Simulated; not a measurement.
Candidate structures and what became of them. Ti(OH)4. Multiplicity 3 throughout.

Atoms are numbered as in this geometry, which each start damages in one way:

```xyz
9

Ti     0.0200    -0.0908    -0.0425
O      1.3625    -0.3746    -1.0849
H      2.2929    -0.1789    -1.2080
O      0.5040     0.0504     1.6094
H      0.5663     0.8319     2.1667
O     -0.7276     1.4230    -0.4691
H     -1.2659     1.5540    -1.2562
O     -1.1755    -1.3445    -0.2072
H     -1.5766    -1.8705     0.4917
```
Charge 0, spin multiplicity 3.

A. all coordinates scaled by 0.88
B. all coordinates scaled by 1.25
C. bond O8-H9 stretched by 1.4 A

Q: Say which proposals end with the intended bond graph after optimisation with PBE0/def2-TZVP, unrestricted as run.

A: A, B. The others end as: C → separated H3O4Ti + H (closest contact O···H 3.7 Å).

```csv
,first stationary point,ΔE (kcal/mol)
A,minimum,0.0
B,minimum,0.0
C,not proven a minimum,38.9
```

ΔE is the electronic energy of the final structure above the lowest one found. Bonds are judged by distance (1.2 times the sum of covalent radii, 1.32 for bridging hydrogen, 1.5 where pieces are held stiffly; atoms across a flat four-ring of two O, N, S or halogen bridges, and doubly bridged s-block atoms, are not joined). These are local relaxations, not a global search.
The multiplicity was held at 3; other spin states were not compared, and one may lie lower.
C: Which piece holds the spin is not read from the run.
C: Distances between the pieces and their soft modes are only loosely converged.
